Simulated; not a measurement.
`C=N[SiH](C)Cl` + `[OH][Sc]([OH])[Cl]` → `C[O][Sc]([OH])[Cl]` + `C=N[SiH2]Cl`  (substitution at a C–Si bond)

Program: an electronic-structure code. Geometries: PBE0-D4/def2-TZVP. ΔE: electronic, gas phase. CCSD(T)/CBS adds triple-zeta CCSD(T) − MP2 to the extrapolated MP2 energy (def2 sets, frozen cores). DFT in def2-TZVPP. B3LYP here is the variant with VWN-RPA as its local correlation; programs differ in this. For Sc outer-core shells are correlated without core-valence functions, which leaves a few kJ/mol of doubt a bond. Scalar relativity is left out up to krypton. One conformer a species, not always the lowest.

`C=N[SiH](C)Cl`:

```xyz
11

C    -1.212   -1.805   -0.420
N    -0.267   -1.256    0.200
Si    0.681    0.098   -0.303
C     0.511    1.460    0.939
Cl    0.084    0.803   -2.161
H    -1.735   -2.661    0.020
H    -1.567   -1.478   -1.408
H     2.075   -0.374   -0.454
H     1.136    2.312    0.662
H     0.818    1.104    1.925
H    -0.526    1.797    0.999
```

`[OH][Sc]([OH])[Cl]`:

Cartesian coordinates in Å:
```
O -0.671 -0.678 1.384
Sc -0.259 -0.079 -0.315
O 1.298 0.868 -0.618
Cl -1.707 -0.518 -2.079
H -0.783 -0.937 2.294
H 2.122 1.344 -0.665
```

`C[O][Sc]([OH])[Cl]`:

Cartesian coordinates in Å:
```
C 0.532 -0.954 1.478
O 0.012 -0.420 0.307
Sc -0.630 0.385 -1.220
O -0.088 2.103 -1.650
Cl -2.126 -0.781 -2.572
H -0.191 -1.627 1.952
H 0.785 -0.162 2.192
H 1.442 -1.527 1.270
H 0.265 2.981 -1.759
```

`C=N[SiH2]Cl`:

```xyz
8

C    -0.575    1.205   -0.752
N    -0.788    0.371    0.164
Si    0.239   -0.906    0.691
Cl    2.014   -1.009   -0.362
H     0.339    1.225   -1.362
H    -1.324    1.971   -0.983
H     0.571   -0.673    2.112
H    -0.477   -2.184    0.493
```

| level | ΔE (kcal/mol) |
| --- | --- |
| ωB97M-V | 24.9 |
| PBE | 22.5 |
| PBE0 | 23.5 |
| B3LYP | 21.5 |
| MP2/def2-TZVPP | 25.6 |
| SCS-MP2/def2-TZVPP | 23.5 |
| HF/def2-QZVPP | 20.6 |
| MP2/CBS(def2) | 26.4 |

Problem. What does CCSD(T)/CBS give? (An estimate is asked.)

Solution. Computed: +24.6 kcal/mol. The listed levels differ from it by 0.3, -2.1, -1.1, -3.1, 1.0, -1.1, -4.0, 1.8 kcal/mol.

Largest T1 diagnostic among the species: 0.015.

The D4 term adds +1.2 kcal/mol with B3LYP and +0.6 kcal/mol with PBE0; it sums over pairs of atoms, weighted by their polarisabilities, and B3LYP, whose exchange is more repulsive, gets the larger term. From PBE to PBE0 (25 % exact exchange), in def2-TZVPP and without D4, ΔE moves by +1.0 kcal/mol. In def2-TZVPP, CCSD(T) changes the Hartree–Fock value by +3.0 kcal/mol (the triples alone add +0.1 kcal/mol) and MP2 changes it by +4.8 kcal/mol.

CCSD(T)/CBS has its own doubt, a few kJ/mol and more with outer-core shells, so smaller differences from it don't rank the levels.

Wall-clock times of runs on species here (6 to 11 atoms): PBE0-D4/def2-TZVPP single point (4 runs), 2.2 to 4.4 s each; B97M-V/def2-TZVPP single point (3 runs), 5.5 to 12 s each; wB97M-V/def2-TZVPP single point (4 runs), 8 to 14 s each; PBE0-D4/def2-TZVP relaxation (4 runs), 23 to 78 s each; CCSD(T)/def2-TZVPP single point (4 runs), 47 s to 2.8 min each; PBE0-D4/def2-TZVP vibrational analysis (3 runs), 65 s to 3.1 min each. They ran on 2 to 4 threads of various Arm Neoverse and Intel Xeon processors (where recorded). Some hosts were shared with other jobs. The program was a development build.
